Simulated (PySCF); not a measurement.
# A series of derivatives of C[SiH](C)C=CC=O

Parent skeleton `[CH3:1][SiH:2]([CH3:3])[CH:4]=[CH:5][CH:6]=[O:7]`; one hydrogen on atom 6 is replaced by X. Hydrogens on one atom are averaged.

- coordinates at the GFN2-xTB level
- GIAO PBE0/pcSseg-1 shieldings
- code: PySCF
- one conformer, non-relativistic, isolated molecule, equivalent nuclei averaged

Referencing at the same level of theory: 13C and 29Si and 1H vs TMS; 17O vs H2O.

Parent (X = H): C1/C3 0.0, Si2 -32.8, C4 178.0, C5 143.2, C6 195.5, O7 652.2, H(C1)/H(C3) 0.15, H(Si2) 4.89, H(C4) 7.76 ppm. Effects are Δδ = δ(X) − δ(H), positive for deshielding.

**Question.** Order these by the shift of Si2, most shielded first.
A. X = N=CH2
B. X = C2H5
C. X = CHO
D. X = OCH3

**Answer.** A (-1.6 ppm), D (+0.3 ppm), B (+6.0 ppm), C (+15.8 ppm).

**Question.** Order these by the shift of C4, most shielded first.
A. X = OCHO
B. X = CH3
C. X = OSiH3

**Answer.** B (-22.2 ppm), C (-15.0 ppm), A (-9.6 ppm).

Unscaled 17O shifts of doubly bonded oxygen tend to come out too high, by tens of ppm or more. Experimental scales use liquid or dissolved standards, which lie at an offset from isolated H2O (liquid H2O: subtract about 36 ppm).

Time and hardware: 8 timed runs behind this (PBE0/pcSseg-1 NMR shielding; inputs of 17 to 23 atoms) took 46 s to 2.6 min of wall time each (median 1.8 min), on one thread of various Arm Neoverse and Intel Xeon processors. The hosts were shared with other jobs.
